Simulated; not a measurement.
Results of a calculation; reference values are marked as such.
Question: All-electron atom: No3+ in [Rn] 5f12 6d1 (not the ground configuration). Level of theory: scalar-relativistic Kohn-Sham, BLYP, spin-polarised, spherical densities, finite nucleus; open shells are filled with parallel spins first (spin-orbit coupling, left out, can overturn this in heavy ions); Fermi nuclear charge, rms radius 5.9 fm (estimated from 0.836 A^(1/3) + 0.57 fm) (a radial shooting solver on a logarithmic mesh with Libxc functionals). Some entries of the table are withheld. Estimate them.

orbital,occ.,eigenvalue (hartree),r(max) (bohr)
1s down,1,-5511.929,0.006633
1s up,1,-5511.929,0.006633
2s up,1,-1075.045,0.04084
2s down,1,-1075.043,0.04084
2p up,3,-856.1527,0.03612
2p down,3,-856.1516,0.03612
3s up,1,-281.0088,0.1166
3s down,1,-280.9964,0.1166
3p up,3,-221.6290,0.1221
3p down,3,-221.6156,0.1221
3d up,5,-178.1270,0.1004
3d down,5,-178.1160,0.1004
4s up,1,-76.61758,0.2584
4s down,1,-76.60919,0.2584
4p up,3,-57.30788,0.2815
4p down,3,-57.30094,0.2815
4d up,5,-40.73108,0.2839
4d down,5,-40.72320,0.2839
4f up,7,-24.18609,0.2420
4f down,7,-24.17387,0.2420
5s up,1,-18.78320,0.5235
5s down,1,-18.74627,0.5233
5p up,3,-12.54465,0.5882
5p down,3,-12.49897,0.5879
5d up,5,-6.80070,0.6536
5d down,5,-6.74988,0.6532
6s up,1,(1),1.085
6s down,1,(2),1.086
6p up,3,(3),(4)
6p down,3,(5),(6)
5f up,7,-1.55441,0.7755
5f down,5,-1.50300,0.7751
6d up,1,-0.94900,1.839
6d down,0,-0.91690,1.849

Answer: 
(1) 6s up eigenvalue (hartree): -3.62952
(2) 6s down eigenvalue (hartree): -3.58266
(3) 6p up eigenvalue (hartree): -2.13971
(4) 6p up r(max) (bohr): 1.318
(5) 6p down eigenvalue (hartree): -2.09737
(6) 6p down r(max) (bohr): 1.319

Run time: the calculation behind this took 0.26 s (wall time) on one thread (processor not recorded).
